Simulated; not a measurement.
## Ligand exchange: SiH2(CH3)Br + CHCl2F → SiH3(CH3) + CBrCl2F

Species: SiH2(CH3)Br, singlet; CHCl2F (dichlorofluoromethane) `FC(Cl)Cl`, singlet; SiH3(CH3) (methylsilane), singlet; CBrCl2F (bromodichlorofluoromethane) `FC(Cl)(Cl)Br`, singlet. The partners trade Br for H: Si–Br and C–H bonds give way to Si–H and C–Br.

Shapes, held fixed at every level: PBE0-D4/def2-TZVP. Programs: an electronic-structure code. The zero-point and thermal change to 298 K, harmonic and unscaled (PBE0-D4/def2-TZVP), is -11.8 kJ/mol.

| level | kind | ΔH(298 K) (kJ/mol) | less CCSD(T)/def2-TZVPP | core time (sum over the molecules) |
| --- | --- | --- | --- | --- |
| HF/def2-SVP | Hartree–Fock | +199.7 | +29.3 | – |
| SPW92/def2-TZVPP | LDA | +155.6 | -14.8 | 6.4 s |
| PBE-D4/def2-TZVPP | GGA | +159.8 | -10.6 | 10 s |
| r2SCAN-D4/def2-TZVPP | meta-GGA | +169.9 | -0.5 | 19 s |
| MP2/def2-TZVPP | perturbation theory | +171.1 | +0.7 | – |
| CCSD(T)/def2-SVP | coupled cluster or CI | +162.7 | -7.7 | 12 s |
| CCSD(T)/def2-TZVPP | coupled cluster or CI | +170.4 | 0.0 | 3.1 min |

The highest level, CCSD(T)/def2-TZVPP, gives ΔH(298 K) = +170.4 kJ/mol; the levels span +155.6 to +199.7. The column of differences is taken from that level and isn't an error. No measured value is set beside it here. Relativity is left out for Br unless named. Correlated rows may include outer-core shells of Br, which these sets cover unevenly. Core time is wall time times threads, on shared x86 and Arm servers, and rough.

Time and hardware: 24 timed runs behind this (inputs of 5 to 8 atoms) took 0.35 to 42 s of wall time each (median 1.4 s), on 2 to 4 threads of Arm Neoverse V2 (where recorded). Among them: PBE-D4/def2-TZVPP single point (4 runs), 0.7 to 1.4 s each; PBE0-D4/def2-TZVP vibrational analysis (4 runs), 18 to 42 s each. This isn't a like-for-like benchmark. Some hosts were shared, so the times are rough. The program was a development build.
